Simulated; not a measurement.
Program: an electronic-structure code. Geometries: PBE0-D4/def2-TZVP. ΔE: electronic, gas phase. CBS: MP2 limit from def2 TZ/QZ plus the TZ coupled-cluster correction, frozen cores. This one scheme is used for every species. Functionals use def2-TZVPP. For Ge outer-core shells are correlated without core-valence functions, which leaves a few kJ/mol of doubt a bond. Scalar relativity is left out up to krypton. Each species was taken in one conformer, which may not be the lowest.

Reaction (ligand exchange at a Ge–C bond): `C[CH2][Ge][SH]` + NH₃ → `[NH2][Ge][SH]` + `CC`

```tsv
level	ΔE (kJ/mol)
PBE0-D4	-87.4
BLYP	-99.7
MP2/def2-TZVPP	-89.4
CCSD(T)/def2-TZVPP	-87.6
```

What does CCSD(T)/CBS give? (An estimate is asked.)

The program gave: -86.2 kJ/mol. The listed levels differ from it by -1.2, -13.5, -3.2, -1.4 kJ/mol.

Largest T1 diagnostic among the species: 0.014.

At CCSD(T), def2-SVP lies −10.8 kJ/mol from the extrapolated value and def2-TZVPP −1.3 kJ/mol. In def2-TZVPP, CCSD(T) changes the Hartree–Fock value by +19.4 kJ/mol (the triples alone add +2.4 kJ/mol) and MP2 changes it by +17.5 kJ/mol.

CCSD(T)/CBS has its own doubt, a few kJ/mol and more with outer-core shells, so smaller differences from it don't rank the levels.

Wall-clock times of runs on species here (4 to 10 atoms): CCSD(T)/def2-SVP single point (4 runs), 0.5 to 2.9 s each; PBE0-D4/def2-TZVP vibrational analysis (4 runs), 7.5 to 73 s each. They ran on 2 to 4 threads of various AMD EPYC, Arm Neoverse and Intel Xeon processors (where recorded). Some hosts were shared, and the program was a development build.
